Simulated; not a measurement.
An input meant for CaI2⁺ (charge 1, doublet).

```yaml
crystal:
  periodic: [false, false, false]
  atoms:
    - {symbol: Ca, position_ang: [1.518931, 0.240034, -0.030377]}
    - {symbol: I, position_ang: [-0.495593, -1.755353, 0.287762]}
    - {symbol: I, position_ang: [-1.023328, 1.515319, -0.257375]}
basis:
  gaussian: {orbitals: x2c-TZVPPall}
total_charge: 5
magnetization: {spin_polarized: true, initial_magnetization: 1}
hamiltonian: {xc: {name: revPBE0}, dispersion: d3bj, pseudopotentials: {relativity: none}}
scf: {lower_state_search: off}
```

```sh
$ dft run in.yaml --threads 4 --pin off --events-out ev --progress --plain --max-ram 3916MiB
```

Output, abridged:

```
Functional definition: revPBE0
1582 factors; integrals over basis functions are off by at most 2.7e-4 eV
mean field evaluation 1: about -386599.6324 eV, gradient 4.0e1 eV
mean field evaluation 2: about -386600.4014 eV, gradient 4.3e1 eV
mean field evaluation 4: about -386603.8377 eV, gradient 9.5e0 eV
mean field evaluation 8: about -386604.4569 eV, gradient 1.7e-1 eV
mean field evaluation 16: about -386605.6370 eV, gradient 4.2e0 eV
mean field -386606.10663519 eV, -14207.5123678124 hartree, gradient 2.3e-6 eV, S^2 2.369523; 0 other end points of the search recorded, 0 dependent functions left out
reference -386606.10670508 eV, -14207.5123703806 hartree; 61, 60 occupied and 95, 96 virtual orbitals, 1582 factors
WARN: the results are in doubt because the basis set is contracted for relativity, which is off
Total energy: -386606.33865646 eV, -14207.5208944365 hartree
In doubt: the basis set is contracted for relativity, which is off
Checks for a lower state left out: stability, starts, cluster_reference, orbital_swaps, neighbouring_geometries, increment
```

In this input the charge is far from what the species holds (5 typed, 1 meant). The calculation finished and met its thresholds. The result belongs to that input, not to the species as meant.

DK, ANO-RCC and x2c sets are all-electron and run with scalar relativity unless a key says otherwise. The program marks the result for the charge 5 doublet as doubtful (missing relativity). The charge 5 doublet is spin-contaminated (final ⟨S²⟩ up to 2.37, 0.75 for a pure state).

The run behind this (3 atoms in its input) needed 8.5 s on 4 threads of Arm Neoverse V1. The host was shared, and the program was a development build.
